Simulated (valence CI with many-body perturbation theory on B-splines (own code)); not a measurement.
Results of a calculation; reference values are marked as such.
Ladder of approximations for Lr XLI

Level of theory: relativistic CI+MBPT: three valence electrons over a frozen Dirac-Fock core [Kr] 4d10 4f14, a basis of 11 s, 11 p, 9 d, 7 f, 5 g, 2 h, 1 i functions for each j, with the one-electron correlation potential Σ1, the two-electron term Σ2, the three-electron term Σ3, Breit, model QED; selected CI, second order for the rest (own B-spline code, finite nucleus).

The last digits are not significant, and no measured levels were compared; by estimate large intervals hold to a few tenths of a per cent, small ones and those within an open d or f shell to about a per cent. The list stops below the first excitations out of the core.

Each rung adds one term. CI alone is the Dirac-Coulomb CI over the frozen core; QED comes last and gives the full result, which names the levels. Energies are above (5s^2 5p1/2) J=1/2 on the same rung, in eV.

Levels are named by their leading jj configuration (3d3/2^4 stands for four electrons in 3d with j = 3/2), which in mixed levels can hold well under half, so a name can repeat and another be missing. Letters in brackets count levels of one name in rising energy.

```
                     Level  CI alone    + Σ1    + Σ2    + Σ3  + Breit    Full
        (5s 5p1/2^2) J=1/2     91.91   91.87   92.00   92.00    93.03   91.78
        (5s^2 5p3/2) J=3/2    155.01  155.90  156.25  156.26   154.61  154.64
(5s 5p1/2 5p3/2) J=3/2 [a]    235.55  236.39  237.67  237.69   237.06  235.84
    (5s 5p1/2 5p3/2) J=5/2    242.71  243.56  244.37  244.38   243.72  242.50
(5s 5p1/2 5p3/2) J=3/2 [b]    251.82  252.68  252.65  252.65   251.99  250.79
    (5s 5p1/2 5p3/2) J=1/2    253.00  253.86  253.32  253.33   252.70  251.48
```

Question: How does the ionisation energy move along the ladder, and which term matters most?

Answer: CI alone 1637.0, + Σ1 1640.4, + Σ2 1640.9, + Σ3 1640.9, + Breit 1637.9, + QED 1637.7 eV. The largest step is Σ1, 3.4 eV. NIST lists 1620 ± 80 eV (theoretical).

Timing: the calculation behind this needed 94 s on one thread of Arm Neoverse V1. The host was shared, so the time is rough.
